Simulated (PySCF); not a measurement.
Species: `C#C[SiH2]O/C=C/CC=C`. The columns A, B, C and D hold Mulliken, IAO, Hirshfeld and ESP-fitted charges (e) of one PBE0/pcSseg-1 density (PySCF), in a shuffled order. Coordinates in Å (PBE0-D3(BJ)/def2-SVP); the density's dipole moment is (0.48, 0.27, 0.86) D.

```csv
atom,x,y,z,A,B,C,D
C1,3.837,-0.499,0.685,-0.069,-0.302,-0.164,-0.177
C2,3.197,-0.389,-0.344,-0.157,-0.203,-0.358,-0.209
Si3,2.246,-0.232,-1.903,+0.422,+0.653,+0.996,+0.845
O4,0.956,-1.301,-1.927,-0.201,-0.372,-0.574,-0.605
C5,-0.124,-1.307,-1.115,+0.024,+0.045,+0.056,+0.245
C6,-0.343,-0.505,-0.068,-0.080,-0.311,-0.224,-0.312
C7,-1.585,-0.562,0.771,-0.066,-0.143,-0.252,-0.157
C8,-2.394,0.699,0.676,-0.038,-0.020,-0.125,-0.221
C9,-2.681,1.508,1.696,-0.109,-0.537,-0.321,-0.173
H10,4.401,-0.592,1.597,+0.105,+0.300,+0.206,+0.092
H11,1.754,1.169,-2.029,-0.070,-0.114,-0.131,-0.089
H12,3.096,-0.623,-3.053,-0.063,-0.089,-0.110,-0.084
H13,-0.847,-2.078,-1.406,+0.051,+0.150,+0.149,+0.101
H14,0.401,0.254,0.205,+0.034,+0.206,+0.141,+0.140
H15,-1.324,-0.746,1.827,+0.043,+0.117,+0.141,+0.129
H16,-2.201,-1.418,0.443,+0.045,+0.090,+0.142,+0.131
H17,-2.747,0.958,-0.331,+0.040,+0.120,+0.140,+0.110
H18,-2.339,1.288,2.713,+0.042,+0.211,+0.139,+0.113
H19,-3.270,2.419,1.556,+0.045,+0.199,+0.148,+0.122
```

Q: Which column most likely holds the ESP-fitted charges?

A: B. Σ q r misses the density's dipole by 0.04 D (B), 0.81 D (A), 1.25 D (C), 2.07 D (D). Charges fitted to the outside potential are the only set here that is tied to the molecule's multipoles.

Q: And the Hirshfeld charges?

A: A. The mean sizes are 0.090 e (A), 0.213 e (D), 0.220 e (B), 0.238 e (C), and Hirshfeld charges are commonly the smallest of these schemes.

As computed, A = Hirshfeld, B = ESP-fitted, C = IAO, D = Mulliken. Hydrogens on carbon: Hirshfeld +0.03 to +0.10, ESP-fitted +0.09 to +0.30, IAO +0.14 to +0.21, Mulliken +0.09 to +0.14 e.

The Mulliken scheme counts on each atom the diagonal of the density matrix times the overlap matrix over that atom's basis functions. The IAO scheme projects the occupied orbitals on a minimal set of polarised atomic orbitals and counts the electrons in each atom's part of it.

The structure is a single PBE0-D3(BJ)/def2-SVP conformer in the gas phase; no vibrational or solvent corrections.

The values belong to the conformer `[CH:1]#[C:2][SiH2:3][O:4]/[CH:5]=[CH:6]/[CH2:7][CH:8]=[CH2:9]`: C2–Si3–O4–C5 65°, Si3–O4–C5–C6 -4°, C5–C6–C7–C8 -116°, C6–C7–C8–C9 -119°.

Timing: the PBE0/pcSseg-1 NMR shielding run behind this (19 atoms in its input) took 99 s (wall time) on one thread of Intel Xeon at 2.7 GHz, with a peak memory of 0.98 GiB. The host was shared with other jobs, which can slow a run.
